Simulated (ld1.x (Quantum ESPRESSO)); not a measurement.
## Logarithmic derivatives: rubidium (Rb), PAW

rubidium, PAW, made with ld1.x (Quantum ESPRESSO) 7.5 (BLYP, fully relativistic). Core [Ar] 3d10, reference 4s2 4p6 4d1 5s0 5p0. Waves: 4s (bound): rcut 2.50, rcutus 2.75 bohr; 5s (bound, empty): rcut 2.50, rcutus 2.75 bohr; 4p (bound): rcut 2.30, rcutus 2.50 bohr; 5p (bound, empty): rcut 2.30, rcutus 2.50 bohr; 4d (bound): rcut 3.60, rcutus 4.50 bohr; 4d channel at 4.55 Ry: rcut 3.60, rcutus 4.50 bohr; 4f channel at 0.15 Ry: rcut 4.00, rcutus 4.85 bohr. Local part: all-electron potential smoothed inside 2.85 bohr (lloc = -2). Core correction: a·sin(br)/r model core inside 1.45 bohr. Augmentation charge: BESSEL, radius 2.35 bohr.

Open shells are filled in proportion to 2j + 1 (rel_dist='average').

The phase is arctan(r·u′/u) with u = r·R(r), unwrapped; energies in Ry, scanned from -4 to 5 Ry. A pole is an energy at which the radial function vanishes at the test radius. The pseudo phase is shifted by a multiple of π to meet the all-electron one at the reference energy, and phase errors are pseudo minus all-electron; the curves can meet again beyond the range given. Levels narrower than the energy grid can be missing from the lists of poles.

```csv
channel,radius (bohr),reference energy (Ry),"poles, all-electron","poles, pseudo",unbroken range about the reference energy with phases within 0.05 rad,phase error 1 Ry above the reference energy (rad)
s,5.25,-0.21,"0.12, 2.08","0.12, 2.05, 4.73",below 3.0,-0.006
p1/2,5.25,-0.09,"-1.28, 0.50, 2.57","-1.28, 0.50, 2.56",below 3.7,-0.000
p3/2,5.25,-0.09,"0.53, 2.62","0.53, 2.61",below 3.8,-0.000
d3/2,5.25,-0.04,"0.17, 1.42, 3.64","0.20, 2.98",below 0.2,+2.116
d5/2,5.25,-0.04,"0.17, 1.43, 3.65","0.21, 2.98",below 0.2,+2.120
f5/2,5.25,0.15,"1.07, 2.64, 4.88","1.15, 3.05",below 1.2,+0.039
f7/2,5.25,0.15,"1.07, 2.64, 4.88","1.15, 3.05",below 1.2,+0.039
```

The ghost test of this file was not conclusive.

Phases in the p1/2 channel:

```
E (Ry)  all-electron   pseudo
 -4.00         1.473    1.473
 -3.76         1.470    1.470
 -3.52         1.466    1.466
 -3.28         1.462    1.462
 -3.04         1.458    1.458
 -2.80         1.453    1.453
 -2.56         1.447    1.447
 -2.32         1.440    1.440
 -2.08         1.432    1.432
 -1.84         1.421    1.421
 -1.60         1.408    1.408
 -1.36         1.385    1.385
 -1.12        -1.763   -1.763
 -0.88        -1.798   -1.798
 -0.64        -1.851   -1.851
 -0.40        -1.964   -1.964
 -0.16        -2.384   -2.384
  0.08        -4.141   -4.141
  0.32        -4.602   -4.602
  0.56        -4.739   -4.739
  0.80        -4.833   -4.833
  1.04        -4.960   -4.960
  1.28        -5.342   -5.346
  1.52        -7.096   -7.104
  1.76        -7.610   -7.612
  2.00        -7.737   -7.739
  2.24        -7.800   -7.801
  2.48        -7.841   -7.842
  2.72        -7.874   -7.876
  2.96        -7.908   -7.910
  3.20        -7.948   -7.952
  3.44        -8.011   -8.019
  3.68        -8.153   -8.184
  3.92        -8.933   -9.258
  4.16       -10.568  -10.636
  4.40       -10.809  -10.830
  4.64       -10.889  -10.900
  4.88       -10.930  -10.938
```

The calculation behind this took 12 s of wall time on one thread (processor not recorded).
